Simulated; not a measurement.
Reactions of BFH$_{6}$SiSn, SMILES `F[BH][SnH2][SiH3]`.

Isolated molecules relaxed with PBE0-D4/def2-TZVP; ΔE leaves out vibrations. CCSD(T)/CBS adds triple-zeta CCSD(T) − MP2 to the extrapolated MP2 energy (def2 sets, frozen cores). This one scheme is used for every species. Functionals use def2-TZVPP. B3LYP here is the variant with VWN-RPA as its local correlation; programs differ in this. Elements past krypton have def2 core potentials. For Ge, Se, Sn outer-core shells are correlated without core-valence functions, which leaves a few kJ/mol of doubt a bond. Scalar relativity is left out up to krypton. One conformer a species, not always the lowest. Close contacts that the SMILES don't draw, and that count in the energies: Cl···B 2.10 Å in `[BH2][SnH2][CH2]Cl`.

```
                                                                               reaction  B3LYP-D4 (eV)  PBE0-D4 (eV)  B2PLYP (eV)  PBE-D4 (eV)
                    `F[BH][SnH2][SiH3]` + `[OH][AlH2]` → `[AlH2][O][SnH2][SiH3]` + `BF`          -0.47         -0.32        -0.47        -0.30
           `F[BH][SnH2][SiH3]` + `Cl[CH2][GeH3]` → `FB[CH2][GeH3]` + `[SiH3][SnH2][Cl]`          -2.17         -2.14        -2.18        -2.05
                                  `F[BH][SnH2][SiH3]` + H₂S → `[SiH3][SnH2][SH]` + `BF`          -0.79         -0.73        -0.78        -0.68
                                  `F[BH][SnH2][SiH3]` + BH₃ → `[BH2][SnH2][BH]F` + SiH₄           0.36          0.37         0.34         0.34
`F[BH][SnH2][SiH3]` + `[BH2][SnH2][CH2]Cl` → `[BH2][SnH2][BH]F` + `[SiH3][SnH2][CH2]Cl`           0.06          0.20         0.06         0.26
                     `F[BH][SnH2][SiH3]` + `[SiH3]Cl` → `FB[SiH3]` + `[SiH3][SnH2][Cl]`           0.07          0.10         0.13         0.09
                      `F[BH][SnH2][SiH3]` + `BOCCS` → `[BH2][SnH2][BH]F` + `[SiH3]OCCS`           1.12          1.19         1.09         1.24
                       `F[BH][SnH2][SiH3]` + `B[SeH]` → `[BH2][SnH2][SiH3]` + `FB[SeH]`           0.16          0.16         0.16         0.19
                                  `F[BH][SnH2][SiH3]` + HCl → `[SiH3][SnH2][Cl]` + `BF`          -1.15         -1.05        -1.14        -0.99
         `F[BH][SnH2][SiH3]` + `FC(F)(F)O[SiH3]` → `FBOC(F)(F)F` + `[SiH3][SnH2][SiH3]`          -0.97         -1.06        -0.95        -1.05
```

Problem. Give the CCSD(T)/CBS values in the same order. (An estimate is asked.)

Solution. Computed: -0.47, -2.16, -0.78, 0.35, 0.11, 0.14, 1.07, 0.15, -1.11, -0.96 eV.

Largest T1 diagnostic: 0.015, for `[BH2][SnH2][BH]F`.

Wall-clock times of runs on species here (2 to 13 atoms): PBE-D4/def2-TZVPP single point (25 runs), 0.2 to 5.5 s each; PBE0-D4/def2-TZVPP single point (25 runs), 0.2 to 6.5 s each; B3LYP-D4/def2-TZVPP single point (25 runs), 0.25 to 12 s each; PBE0-D4/def2-TZVP relaxation (25 runs), 0.6 to 68 s each; CCSD(T)/def2-TZVPP single point (25 runs), 0.25 s to 5.9 min each; PBE0-D4/def2-TZVP vibrational analysis (24 runs), 1.5 s to 5.4 min each. They ran on 2 to 4 threads of various AMD EPYC, Arm Neoverse and Intel Xeon processors (where recorded). Some hosts were shared, and the program was a development build.
